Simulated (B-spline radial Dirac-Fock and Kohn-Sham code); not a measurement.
# Rn 5d5/2: cross section and angular parameters

System: atomic radon, configuration [Xe] 4f14 5d10 6s2 6p6; threshold 51.13 eV (orbital energy of the model). The computed values come from a B-spline atomic structure program: Dirac-Hartree-Slater photoionisation with a Latter tail; cross sections with all multipoles, angular parameters from the dipole term and its interference with E2.

For linearly polarised light dσ/dΩ = σ/(4π) [1 + β P₂(cos θ) + (δ + γ cos²θ) sin θ cos φ], with θ from the polarisation vector and φ the angle between the beam and the projection of the electron momentum on the plane normal to the polarisation.

```tsv
hν (eV)	σ (kb)	β	γ	δ
80	11900	0.839	-0.022	-0.003
90	6740	1.153	-0.044	-0.002
100	4010	1.416	-0.062	0.001
150	540	1.983	0.238	0.000
235	113	-0.264	0.261	-0.046
247	109	-0.450	0.142	-0.026
300	111	-0.514	-0.082	0.045
330	114	-0.346	-0.066	0.062
350	115	-0.223	-0.035	0.067
358	116	-0.176	-0.021	0.069
468	114	0.343	0.157	0.058
544	106	0.573	0.216	0.044
673	90.7	0.829	0.229	0.024
821	74.1	1.008	0.184	0.011
2000	18.5	1.380	-0.040	0.009
3250	6.59	1.398	0.137	0.030
3580	5.25	1.391	0.203	0.035
3760	4.67	1.386	0.240	0.038
4000	4.02	1.379	0.291	0.042
6000	1.40	1.304	0.699	0.077
6390	1.17	1.288	0.773	0.084
6860	0.963	1.269	0.858	0.092
7090	0.877	1.260	0.898	0.096
8230	0.569	1.217	1.086	0.117
8340	?	?	?	?
9251.7	0.402	1.179	1.237	0.136
9970	0.320	1.154	1.335	0.149
12500	0.158	1.074	1.632	0.196
13100	0.136	1.056	1.693	0.207
```

Q: Give the values at 8340 eV.

A: σ = 0.547 kb, β = 1.212, γ = 1.103, δ = 0.119.
